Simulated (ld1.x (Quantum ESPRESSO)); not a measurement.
## platinum (Pt): ultrasoft pseudisation with PBEsol, fully relativistic reference atom.

Pt, ultrasoft, made with ld1.x (Quantum ESPRESSO) 7.5 (PBEsol, fully relativistic). Core [Kr] 4d10, reference 4f14 5s2 5p6 5d8 6s2 6p0. Waves: 5s (bound): rcut 1.35, rcutus 1.90 bohr; 6s (bound): rcut 1.35, rcutus 1.90 bohr; 5p (bound): rcut 1.50, rcutus 1.75 bohr; 6p (bound, empty): rcut 1.50, rcutus 1.75 bohr; 5d (bound): rcut 1.50, rcutus 2.10 bohr; 5d channel at 0.5 Ry: rcut 1.50, rcutus 2.10 bohr; 4f (bound): rcut 0.45, rcutus 0.50 bohr; 4f channel at -3.65 Ry: rcut 0.45, rcutus 0.50 bohr. Local part: all-electron potential smoothed inside 1.00 bohr (lloc = -1). Core correction: none. Augmentation charge: PSQ, radius 0.40 bohr.

Open shells are filled in proportion to 2j + 1 (rel_dist='average').

All-electron outer shells of the reference configuration (PBEsol, scalar-relativistic, ld1.x):

```
shell  level (eV)  outermost node (bohr)  outermost maximum (bohr)
   4p     -522.37                   0.22                      0.41
   4d     -309.53                   0.20                      0.42
   5s     -104.62                   0.49                      0.87
   4f      -72.98                      –                      0.38
   5p      -58.61                   0.53                      0.98
   5d       -8.07                   0.57                      1.24
   6s       -6.55                   1.14                      2.32
   6p       -1.12                   1.35                      3.38
```

(1) Does the generator finish with these settings?

Answers

(1) No. ld1.x (Quantum ESPRESSO) 7.5 stopped with "compute_chi: chi too large beyond r_c": the function χ = (ε − T − V_loc)φ does not vanish beyond the cutoff radius.

Timing: the calculation behind this lasted 0.18 s of wall time on one thread (processor not recorded).
